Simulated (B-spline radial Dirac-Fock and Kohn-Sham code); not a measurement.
# Form factor and incoherent scattering function of Hs⁸⁸⁺

System: Hs⁸⁸⁺, [Ar] 3d2 (predicted ground configuration).

These are calculated numbers from a radial finite-basis atomic code; the model is configuration-average Dirac-Fock orbitals. f₀ is the Fourier transform of the spherical electron density, S the Waller-Hartree incoherent function, and s = sin θ/λ. The electron scattering factor follows from the Mott-Bethe formula f_e = 0.023934 Å⁻¹·(Z − f₀)/s².

```tsv
s (Å⁻¹)	f₀	S	f_e (Å)
0	20.000	0.000	–
0.05	19.997	0.003	842.505
0.1	19.988	0.013	210.648
0.15	19.973	0.029	93.637
0.2	19.952	0.051	52.683
0.25	19.925	0.079	33.728
0.3	19.893	0.114	23.431
0.35	19.854	0.154	17.222
0.4	19.810	0.201	13.192
0.45	19.760	0.254	10.429
0.5	19.704	0.312	8.453
0.6	19.576	0.446	5.879
0.7	19.426	0.601	4.326
0.8	19.255	0.777	3.319
0.9	19.065	0.972	2.628
1	18.855	1.183	2.134
1.1	18.628	1.411	1.768
1.2	18.384	1.653	1.489
1.4	17.851	2.172	1.101
1.6	17.266	2.727	0.848
1.8	16.640	3.306	0.675
2	15.985	3.898	0.551
2.5	14.286	5.373	0.359
3	12.616	6.764	0.254
3.5	11.087	8.024	0.189
4	9.766	9.139	0.147
5	7.802	10.963	0.096
6	6.584	12.334	0.067
```

f₀ starts at the number of electrons, 20, and has fallen to half at s ≈ 3.91 Å⁻¹. The sum of ⟨r²⟩ over the electrons is 0.1626 bohr². For an ion f_e diverges as s goes to zero, because of the net charge.
